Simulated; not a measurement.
The same redistribution along the group B, Al, In.

Isolated molecules relaxed with PBE0-D4/def2-TZVP; ΔE leaves out vibrations. CBS: MP2 limit from def2 TZ/QZ plus the TZ coupled-cluster correction, frozen cores. Elements past krypton have def2 core potentials. For Br, Ge, In outer-core shells are correlated without core-valence functions, which leaves a few kJ/mol of doubt a bond. Scalar relativity is left out up to krypton. Each species was taken in one conformer, which may not be the lowest.

Problem. Order these by ΔE at CCSD(T)/CBS, lowest first. (An estimate is asked.)
A. `[F][Al]([F])[Br]` + `CC[O][GeH]([CH3])[F]` → `CC[O][Al]([F])[F]` + `[CH3][GeH]([F])[Br]`
B. `FB(F)Br` + `CC[O][GeH]([CH3])[F]` → `CCOB(F)F` + `[CH3][GeH]([F])[Br]`
C. `[F][In]([F])[Br]` + `CC[O][GeH]([CH3])[F]` → `CC[O][In]([F])[F]` + `[CH3][GeH]([F])[Br]`

Solution. B (-108.5 kJ/mol), A (-13.7 kJ/mol), C (+63.5 kJ/mol).

Largest T1 diagnostic: 0.017, for `CC[O][In]([F])[F]`.

Wall times of runs on species here: PBE0-D4/def2-TZVP vibrational analysis (7 runs), 24 s to 4.2 min each. They ran on 2 to 4 threads of Arm Neoverse N1 or Arm Neoverse V2 (where recorded). Some shared hosts; development build.
